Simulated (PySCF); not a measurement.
Job file and geometry (Å, from GFN2-xTB) of an NMR shielding run on SMILES [GeH3][SiH2]C1CC1, C3H10GeSi, PySCF, GIAO PBE0/pcSseg-1 NMR shielding, non-relativistic, gas phase; density fitting, a coarse starting grid and PySCF grid level 2 are the driver's defaults:

```
$ OMP_NUM_THREADS=1 python probes_run.py task.json out

{"job": {"kind": "nmr", "xc": "PBE0", "basis": "pcSseg-1"}, "charge": 0, "multiplicity": 1}
Ge     1.978305     0.427278     0.819310
Si     0.758548     0.499386    -1.173607
C     -1.019513    -0.032437    -0.854048
C     -1.292023    -1.223663     0.020854
C     -1.612463     0.145122     0.515231
H      3.460088     0.263243     0.648597
H      1.637490    -0.677966     1.778638
H      1.877718     1.652262     1.683803
H      1.355711    -0.391476    -2.176757
H      0.750027     1.864900    -1.712815
H     -1.708785     0.103333    -1.679210
H     -2.106498    -1.881852    -0.244303
H     -0.449566    -1.739580     0.461952
H     -2.649544     0.436097     0.598091
H     -0.983910     0.563342     1.292352
```

Q: What does the program print?

A: 
```
coarse grid: 54088 points
cycle   1  E = -2485.9565816955  dE = -2.510e-01  |g| = 8.670e-01  |ddm| = 3.484e+00
cycle   2  E = -2485.9365974359  dE =  1.998e-02  |g| = 8.593e-01  |ddm| = 8.636e-01
cycle   3  E = -2486.0129302593  dE = -7.633e-02  |g| = 9.036e-02  |ddm| = 5.848e-01
cycle   4  E = -2486.0143225516  dE = -1.392e-03  |g| = 2.894e-02  |ddm| = 9.959e-02
cycle   5  E = -2486.0145199959  dE = -1.974e-04  |g| = 5.412e-03  |ddm| = 2.944e-02
cycle   6  E = -2486.0145260264  dE = -6.031e-06  |g| = 8.674e-04  |ddm| = 5.715e-03
final grid: 112312 points
cycle   7  E = -2486.0146029211  dE = -2.236e-08  |g| = 9.846e-04  |ddm| = 2.432e-03
cycle   8  E = -2486.0146027953  dE =  1.258e-07  |g| = 1.233e-03  |ddm| = 1.821e-03
cycle   9  E = -2486.0146031579  dE = -3.626e-07  |g| = 5.310e-05  |ddm| = 1.004e-03
cycle  10  E = -2486.0146031587  dE = -7.631e-10  |g| = 1.482e-05  |ddm| = 9.221e-05
converged SCF energy = -2486.0146031587

GIAO shielding tensors (ppm)
atom      isotropic    diamagn.    paramagn.     s11        s22        s33       span
  0 Ge    1735.875    2758.471   -1022.596   1714.210   1737.066   1756.350     42.141
  1 Si     406.983     879.870    -472.888    354.028    399.338    467.582    113.554
  2 C      195.680     254.974     -59.293    164.306    189.767    232.968     68.661
  3 C      183.813     252.414     -68.600    155.763    177.604    218.073     62.309
  4 C      181.617     252.044     -70.427    151.144    176.275    217.432     66.288
  5 H       28.879      29.206      -0.327     22.097     22.577     41.963     19.867
  6 H       28.917      30.462      -1.544     21.494     25.391     39.868     18.374
  7 H       28.827      29.904      -1.077     21.939     23.342     41.200     19.261
  8 H       27.325      28.324      -0.998     22.996     25.365     33.615     10.619
  9 H       27.216      28.312      -1.096     23.171     25.143     33.334     10.163
 10 H       31.780      30.865       0.915     23.935     27.633     43.773     19.838
 11 H       31.005      30.315       0.689     24.652     26.247     42.116     17.464
 12 H       31.427      32.254      -0.827     23.880     30.759     39.640     15.760
 13 H       30.957      30.370       0.587     24.618     26.226     42.028     17.410
 14 H       31.635      32.472      -0.837     23.742     31.211     39.951     16.208
```

Relativistic effects, spin–orbit coupling among them, are left out; they matter for Ge and for the light atoms bonded to it.

Size and cost of the density-fitted run: 166 basis functions, 61 s wall time on 1 thread of an Intel Xeon, shared host; peak memory 0.71 GiB.
